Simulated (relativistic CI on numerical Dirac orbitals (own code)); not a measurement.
Method of calculation: Dirac-Coulomb-Breit CI, separate exchange-only KLI orbitals for each configuration, a model potential for QED, unscaled Slater integrals (own radial code, finite nucleus).

The strongest absorption lines from the ground level of an ion, among the configurations computed and to levels below about 30200 eV (vacuum wavelength in nm, gf): 0.04282 (0.22), 0.05225 (0.14), 0.05346 (1.3), 0.05358 (0.059), 0.05628 (0.3), 0.07045 (2.2), 0.07209 (0.16), 0.08243 (0.23).

(1) Which ion is it?
A. Fm⁹²⁺
B. Fm⁹⁰⁺
C. Fl¹⁰⁴⁺
D. Fm⁸⁸⁺

## Answers

(1) B. Fm⁹⁰⁺ has 10 electrons and the ground level 2s²2p⁶ ¹S0; the strongest line goes to 2s²2p⁵3d ¹P°1. The pattern of lines fixes the number of electrons, and along that sequence the line energies rise steadily with the charge (about as its square where n changes within one kind of shell, about linearly where n is kept but much faster in heavy ions where fine structure, which grows about as Z⁴, sets the gap, and irregularly where shells cross), which fixes Z. Configurations outside the model, such as inner-shell arrays, can give stronger lines. At this charge energies of transitions that change n are usually good to better than 1 %, and those within a shell (Δn = 0) to a few per cent.

LS names give the leading component of a level, which can be under half, so a name can repeat, a term be missing and a line seem to break the LS rules.

Run time: the calculation behind this took 0.87 s (wall time) on one thread (processor not recorded).
